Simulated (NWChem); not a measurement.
|  | SMILES | formula | geometry optimised at |
|---|---|---|---|
| A | C1C(=O)[SiH2]C1=O | C3H4O2Si | PBE-D3(BJ)/def2-SVP |
| B | F[SiH](F)N[SiH3] | Si2NH5F2 | PBE0/def2-SVP |
| C | C#CC(N)C#C | C5H5N | PBE0/def2-SVP |
| D | CNB(N)O | CH7BN2O | PBE-D3(BJ)/def2-SVP |

Problem. Rank by dipole moment, lowest first, as NWChem gives it at PBE/6-311G**. Flexible species stand in one conformer each, which need not be the lowest.

Solution. A (0.28 D), C (1.10 D), D (1.54 D), B (2.70 D)
